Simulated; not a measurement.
All-electron atom: Tc+ in [Kr] 4d5 5s1 (the NIST ground configuration). All-electron calculation, Dirac Kohn-Sham, LDA (Slater exchange, Perdew-Wang correlation), spin-unpolarised, spherical densities, finite nucleus; open shells fill j = l - 1/2 first; Fermi nuclear charge, rms radius 4.4112 fm. Program: a radial shooting solver on a logarithmic mesh with Libxc functionals.

Radial electron density D(r) = 4 pi r^2 rho(r):

```
   r/bohr * D(r) (the largest magnitude, 67.4, reaches the edge; | marks zero)
 0.002428 |   *
 0.002804 |   *
 0.003265 |     *
  0.00377 |      *
 0.004389 |        *
 0.005069 |          *
 0.005854 |             *
 0.006815 |                *
 0.007871 |                    *
 0.009163 |                        *
  0.01058 |                            *
  0.01222 |                                *
  0.01423 |                                    *
  0.01643 |                                       *
  0.01913 |                                          *
  0.02209 |                                            *
  0.02551 |                                            *
   0.0297 |                                           *
   0.0343 |                                         *
  0.03993 |                                      *
  0.04612 |                                     *
  0.05326 |                                     *
    0.062 |                                        *
  0.07161 |                                            *
  0.08336 |                                                  *
  0.09627 |                                                     *
   0.1112 |                                                      *
   0.1294 |                                                   *
   0.1495 |                                             *
   0.1726 |                                      *
    0.201 |                                  *
   0.2321 |                                   *
   0.2702 |                                      *
   0.3121 |                                         *
   0.3604 |                                         *
   0.4195 |                                   *
   0.4845 |                          *
   0.5641 |                 *
   0.6514 |           *
   0.7523 |         *
   0.8758 |         *
    1.011 |         *
    1.178 |        *
     1.36 |      *
    1.571 |    *
    1.828 |  *
    2.112 | *
    2.458 |*
    2.839 |*
    3.279 |*
    3.817 *
    4.408 *
    5.132 *
    5.926 *
    6.844 *
    7.968 *
    9.202 *
```

D(r) has 4 maxima, at r = 0.0241, 0.106, 0.330, 0.956 bohr, and minima at 0.0484, 0.213, 0.802 bohr, inside which lie 2.05, 11.11, 29.32 electrons.

The calculation behind this took 0.17 s (wall time) on one thread (processor not recorded).
